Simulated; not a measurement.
A nudged elastic band was laid between two geometries of C$_{2}$H$_{5}$FSSi (10 atoms, charge 0, multiplicity 1).

Level of theory: RKS PBE-D4/6-31G.

```json
{"movable images": "5", "climbing image": "yes", "spring": "5.0 eV/Å²", "optimiser": "quadratic models (default)", "start path": "IDPP", "force threshold": "0.05 eV/Å", "iteration limit": "31", "end points": "relaxed"}
```

First end point:

```xyz
10
Properties=species:S:1:pos:R:3
F -1.019 -0.888 1.719
Si 0.190 -1.587 0.677
S 2.099 -0.621 1.569
C -0.597 -0.107 -1.415
C -0.297 1.007 -0.698
H 1.527 0.306 2.436
H -1.596 -0.556 -1.386
H 0.104 -0.533 -2.140
H -1.013 1.444 0.004
H 0.686 1.484 -0.764
```

Last end point:

```xyz
10
Properties=species:S:1:pos:R:3
F -1.406 -0.929 1.429
Si 0.177 -1.393 0.874
S 1.376 0.074 2.226
C -0.570 -0.133 -1.416
C -0.314 1.016 -0.738
H 2.624 -0.484 1.970
H -1.529 -0.651 -1.314
H 0.128 -0.537 -2.156
H -1.028 1.418 -0.013
H 0.623 1.566 -0.859
```

(1) What changes between the two ends?

(2) Give the energies along the band, and the barrier.

(3) What is the geometry of the highest image?

(4) What are the harmonic wavenumbers there?

Results:

(1) No bond is made or broken. The dihedral F1–Si2–S3–H6 goes from -9 to 169°.

(2) The forces met the threshold. The highest image is number 3 of 0 to 6, 26.2 kJ/mol above the first end and 24.3 kJ/mol above the last; the last end lies 1.9 kJ/mol above the first. A vibrational analysis at the climbing image gives one clearly imaginary mode, 280i cm⁻¹: a first-order saddle point. Limits of this set-up: no polarisation functions.

```
image  path coordinate (Å)  energy (kJ/mol)  dihedral F1–Si2–S3–H6 (°)
    0                 0.00              0.0                         -9
    1                 0.63              2.9                        -28
    2                 1.25             14.7                        -62
    3                 1.88             26.2                       -106
    4                 2.53             15.7                       -147
    5                 3.19              5.0                       -176
    6                 3.84              1.9                        169
```

(3) 
```xyz
10
Properties=species:S:1:pos:R:3
F -1.481 -1.318 1.325
Si 0.097 -1.579 0.640
S 1.461 -0.381 2.182
C -0.377 -0.170 -1.291
C -0.192 0.948 -0.520
H 1.793 0.755 1.456
H -1.369 -0.625 -1.391
H 0.380 -0.506 -2.006
H -0.984 1.329 0.130
H 0.755 1.496 -0.523
```

(4) 280i, 68, 97, 122, 181, 192, 235, 377, 442, 565, 722, 830, 946, 985, 1004, 1227, 1337, 1462, 1581, 2469, 3099, 3115, 3189, 3221 cm⁻¹.

The run took 11 min on 1 CPU thread of a shared host.
